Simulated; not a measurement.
```yaml
crystal:
  periodic: [false, false, false]
  atoms:
    - {symbol: C, position_ang: [-1.232638, 1.951481, -1.846508]}
    - {symbol: N, position_ang: [-1.234568, 0.887550, -0.907474]}
    - {symbol: C, position_ang: [-2.525638, 0.710947, -0.270553]}
    - {symbol: Ti, position_ang: [0.339016, -0.120630, -0.566515]}
    - {symbol: O, position_ang: [1.344016, -0.307854, -2.139049]}
    - {symbol: N, position_ang: [1.386486, 0.817569, 0.678145]}
    - {symbol: C, position_ang: [2.848022, 0.511136, 0.825196]}
    - {symbol: C, position_ang: [1.000528, 1.936954, 1.517667]}
    - {symbol: N, position_ang: [-0.173842, -1.703689, 0.233778]}
    - {symbol: C, position_ang: [-0.875977, -2.646394, -0.540214]}
    - {symbol: C, position_ang: [0.142356, -2.175845, 1.601700]}
    - {symbol: H, position_ang: [-1.428885, 2.917556, -1.423029]}
    - {symbol: H, position_ang: [-1.902107, 1.847154, -2.737825]}
    - {symbol: H, position_ang: [-0.212225, 2.033563, -2.293763]}
    - {symbol: H, position_ang: [-2.477257, -0.120635, 0.425928]}
    - {symbol: H, position_ang: [-2.824370, 1.633530, 0.251062]}
    - {symbol: H, position_ang: [-3.311878, 0.516424, -0.960488]}
    - {symbol: H, position_ang: [1.510211, -1.055015, -2.750158]}
    - {symbol: H, position_ang: [3.077224, 0.211917, 1.796212]}
    - {symbol: D, position_ang: [3.442002, 1.395274, 0.489892]}
    - {symbol: H, position_ang: [3.091430, -0.304804, 0.123084]}
    - {symbol: H, position_ang: [-0.059552, 2.146823, 1.452180]}
    - {symbol: H, position_ang: [1.561459, 2.852510, 1.286653]}
    - {symbol: H, position_ang: [1.168889, 1.706692, 2.583155]}
    - {symbol: H, position_ang: [-1.151828, -2.162250, -1.584587]}
    - {symbol: H, position_ang: [-1.915799, -2.876979, -0.133799]}
    - {symbol: H, position_ang: [-0.400262, -3.601507, -0.703235]}
    - {symbol: H, position_ang: [0.718180, -1.490679, 2.101466]}
    - {symbol: H, position_ang: [0.655605, -3.132856, 1.519367]}
    - {symbol: H, position_ang: [-0.821987, -2.418298, 2.103532]}
basis:
  gaussian: {orbitals: 6-31G}
hamiltonian: {xc: {name: revPBE0}, dispersion: d3bj}
scf: {lower_state_search: full}
```

```sh
$ dft run in.yaml --threads 11 --pin off --events-out ev --progress --plain --max-ram 174080MiB --backend cpu
```

Output, abridged:

```
Error: YAML parse error: error: line 23 column 16: `D` is not an element symbol (H … Og, case-exact)
21 |     - {symbol: H, position_ang: [1.510211, -1.055015, -2.750158]}
22 |     - {symbol: H, position_ang: [3.077224, 0.211917, 1.796212]}
23 |     - {symbol: D, position_ang: [3.442002, 1.395274, 0.489892]}
24 |     - {symbol: H, position_ang: [3.091430, -0.304804, 0.123084]}
25 |     - {symbol: H, position_ang: [-0.059552, 2.146823, 1.452180]}
```

In this input an element symbol is wrong. The input was rejected before any iteration.
